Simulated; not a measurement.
Reactions of `BCO[SiH2][SiH3]`.

Calculated with an electronic-structure code (gas phase, PBE0-D4/def2-TZVP geometries, no zero-point term in ΔE). CCSD(T)/CBS is the MP2 limit (def2-TZVPP, def2-QZVPP) plus CCSD(T) − MP2 in def2-TZVPP, frozen cores. This one scheme is used for every species. Double bonds are as drawn, so ΔE can hold a change between cis and trans. DFT in def2-TZVPP. def2 core potentials past Kr. For In, Te outer-core shells are correlated without core-valence functions, which leaves a few kJ/mol of doubt a bond. One conformer a species, not always the lowest. Close contacts that the SMILES don't draw, and that count in the energies: O···B 1.68 Å in `BCO`.

```csv
reaction,ωB97X-V (kJ/mol),B2PLYP (kJ/mol),PBE-D4 (kJ/mol),HF/CBS(def2) (kJ/mol)
`BCO[SiH2][SiH3]` → `BCO[SiH3]` + `[SiH2]`,243,224,248,202
`BCO[SiH2][SiH3]` → `CB[SiH](O)[SiH3]`,-78,-80,-95,-60
`BCO[SiH2][SiH3]` + `C[SiH2]Cl` → `BCC[SiH2]Cl` + `O[SiH2][SiH3]`,-36,-36,-37,-29
`BCO[SiH2][SiH3]` + `FC1N[SiH2]1` → `BN1[SiH2]C1F` + `CO[SiH2][SiH3]`,-131,-138,-130,-140
`BCO[SiH2][SiH3]` + `C/C=C(\O)F` → `BO/C(F)=C/C` + `CO[SiH2][SiH3]`,-129,-137,-126,-141
`BCO[SiH2][SiH3]` + `OC(O)Cl` → `OC(Cl)O[SiH3]` + `BCO[SiH3]`,-87,-95,-64,-115
`BCO[SiH2][SiH3]` + `[CH3][InH2]` → `[SiH3][SiH2][CH2][InH2]` + `BCO`,69,77,48,128
`BCO[SiH2][SiH3]` → `C[SiH2]OB[SiH3]`,-217,-226,-214,-222
`BCO[SiH2][SiH3]` + H₂Te → `[SiH3][SiH2][TeH]` + `BCO`,20,22,-3,64
```

Q: Give the CCSD(T)/CBS values in the same order. (Estimate.)

A: the program gave: 231, -86, -43, -134, -132, -90, 57, -227, 12 kJ/mol.

Largest T1 diagnostic: 0.014, for `[SiH2]`.

Wall-clock times of runs on species here (3 to 14 atoms): PBE-D4/def2-TZVPP single point (20 runs), 0.3 to 3.8 s each; PBE0-D4/def2-TZVPP single point (20 runs), 0.25 to 4.9 s each; PBE0-D4/def2-TZVP relaxation (20 runs), 1.3 s to 2.9 min each; PBE0-D4/def2-TZVP vibrational analysis (17 runs), 0.9 s to 8.7 min each. They ran on 2 to 4 threads of various AMD EPYC, Arm Neoverse and Intel Xeon processors (where recorded). Some hosts were shared, and the program was a development build.
